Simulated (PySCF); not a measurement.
A side-by-side comparison of computed properties.

First species: C₅H₁₅N₃Si.
Atom-mapped SMILES: `[CH3:1][C:2]1([NH:3][Si:4]([CH3:5])([NH2:6])[NH2:7])[CH2:8][CH2:9]1` (hydrogens: H10, H11, H12 on C1; H13 on N3; H14, H15, H16 on C5; H17, H18 on N6; H19, H20 on N7; H21, H22 on C8; H23, H24 on C9)

Cartesian coordinates in Å at the GFN2-xTB level; atoms count from 1:
```xyz
24
C5H15N3Si angstrom
C     -2.415    0.547   -0.669
C     -1.345   -0.384   -0.131
N     -0.192   -0.459   -0.963
Si     1.390    0.110   -0.614
C      1.325    1.867    0.113
N      2.178   -0.867    0.586
N      2.181   -0.050   -2.157
C     -1.782   -1.625    0.601
C     -1.163   -0.481    1.351
H     -2.742    0.217   -1.654
H     -2.010    1.554   -0.762
H     -3.276    0.574   -0.006
H     -0.337   -1.003   -1.798
H      0.898    2.567   -0.600
H      0.714    1.898    1.008
H      2.313    2.231    0.375
H      2.261   -1.853    0.394
H      3.038   -0.531    0.987
H      1.762    0.418   -2.945
H      3.175    0.110   -2.174
H     -2.838   -1.814    0.720
H     -1.186   -2.515    0.474
H     -0.160   -0.614    1.722
H     -1.798    0.122    1.983
```

Second species: C7H11N.
SMILES: `C=C(C1CC1)[C@H]1CN1`

Levels: PBE0/pcSseg-1 for dipole moment, HOMO energy, LUMO energy and HOMO–LUMO gap; GFN2-xTB for rotational constant A and rotational constant C. Geometries: GFN2-xTB. Each structure is a single optimised conformer of the isolated species, non-relativistic unless stated; the electronic structure was computed with PySCF and density fitting.

Dipoles, sizes and rotational constants follow the conformer. The torsions of the flexible species, by atom-mapped SMILES:
- `[CH3:1][C:2]1([NH:3][Si:4]([CH3:5])([NH2:6])[NH2:7])[CH2:8][CH2:9]1`: C1–C2–N3–Si4 112°, C2–N3–Si4–C5 -46°, H–N6–Si4–N3 56°, H–N6–Si4–N3 -169°, H–N7–Si4–N3 56°, H–N7–Si4–N3 -172°
- `[CH2:1]=[C:2]([CH:3]1[CH2:4][CH2:5]1)[C@H:6]1[CH2:7][NH:8]1`: C1–C2–C3–C4 -43°, C1–C2–C6–C7 129°

```json
{"property": "dipole moment", "column X": "1.46 D", "column Y": "1.44 D"}
{"property": "HOMO energy", "column X": "-6.32 eV", "column Y": "-6.47 eV"}
{"property": "LUMO energy", "column X": "1.09 eV", "column Y": "0.33 eV"}
{"property": "HOMO–LUMO gap", "column X": "7.41 eV", "column Y": "6.80 eV"}
{"property": "rotational constant A", "column X": "2.083 GHz", "column Y": "3.678 GHz"}
{"property": "rotational constant C", "column X": "0.863 GHz", "column Y": "1.252 GHz"}
```

Question: Which column belongs to which species?

Answer: Column X is the first species and column Y the second. The first has 24 atoms and 80 electrons, the second 19 and 60.

Question: How does each property change from the first species to the second?

Answer: dipole moment -0.02 D; HOMO energy -0.15 eV; LUMO energy -0.76 eV; HOMO–LUMO gap -0.61 eV; rotational constant A +1.595 GHz; rotational constant C +0.389 GHz.

On the first: A dipole of 1.46 D is allowed in C1, and pure rotational transitions are dipole-allowed. In atomic units the dipole is 0.57 e·bohr (1 au = 2.5417 D).

On the second: The dipole equals about 4.8 × 10⁻³⁰ C·m (1 D = 3.33564 × 10⁻³⁰ C·m).

Time and hardware: of two timed runs behind this (PBE0/pcSseg-1 NMR shielding; inputs of 19 to 24 atoms), the shorter needed 48 s of wall time and the longer 98 s, on one thread of Arm Neoverse N1 or Arm Neoverse V1. The hosts were shared with other jobs, which can slow a run.
